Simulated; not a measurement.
Reactions of ClH$_{6}$NOSi$_{2}$ (`N[SiH](Cl)O[SiH3]`).

Gas-phase electronic energies from the program, PBE0-D4/def2-TZVP geometries. CCSD(T)/CBS adds triple-zeta CCSD(T) − MP2 to the extrapolated MP2 energy (def2 sets, frozen cores). def2 core potentials past Kr. For Ga, In outer-core shells are correlated without core-valence functions, which leaves a few kJ/mol of doubt a bond. Scalar relativity is left out up to krypton. Each species was taken in one conformer, which may not be the lowest.

Question: Order these by ΔE at CCSD(T)/CBS, lowest first. (Best estimate.)
A. `N[SiH](Cl)O[SiH3]` + `CN[Si](F)(F)OC` → `CO[SiH](Cl)O[SiH3]` + `CN[Si](N)(F)F`
B. `N[SiH](Cl)O[SiH3]` + `CCCl` → `N[SiH](Cl)CCl` + `CO[SiH3]`
C. `N[SiH](Cl)O[SiH3]` + `NC(O)O` → `N[SiH](N)Cl` + `OC(O)O[SiH3]`
D. `N[SiH](Cl)O[SiH3]` + `NC1(F)BO1` → `N[SiH2]O[SiH](N)Cl` + `FC1BO1`
E. `N[SiH](Cl)O[SiH3]` + `OB(O)F` → `OB(F)O[SiH3]` + `N[SiH](O)Cl`
F. `N[SiH](Cl)O[SiH3]` + `[CH3][Ga]([F])[F]` → `[F][Ga]([F])[SiH3]` + `CO[SiH](N)Cl`
G. `N[SiH](Cl)O[SiH3]` + `C[CH2][In]([F])[SH]` → `CC[SiH](Cl)O[SiH3]` + `[NH2][In]([F])[SH]`

Answer: D (-1.02 eV), A (-0.09 eV), E (+0.15 eV), G (+0.42 eV), C (+0.62 eV), F (+1.85 eV), B (+2.02 eV).

Largest T1 diagnostic: 0.016, for `FC1BO1`.

Wall-clock times of runs on species here: PBE0-D4/def2-TZVP vibrational analysis (16 runs), 36 s to 6.2 min each. They ran on 2 to 4 threads of various AMD EPYC and Arm Neoverse processors (where recorded), plus one NVIDIA H100 GPU for 2 of the runs. Some shared hosts and GPUs; development build.
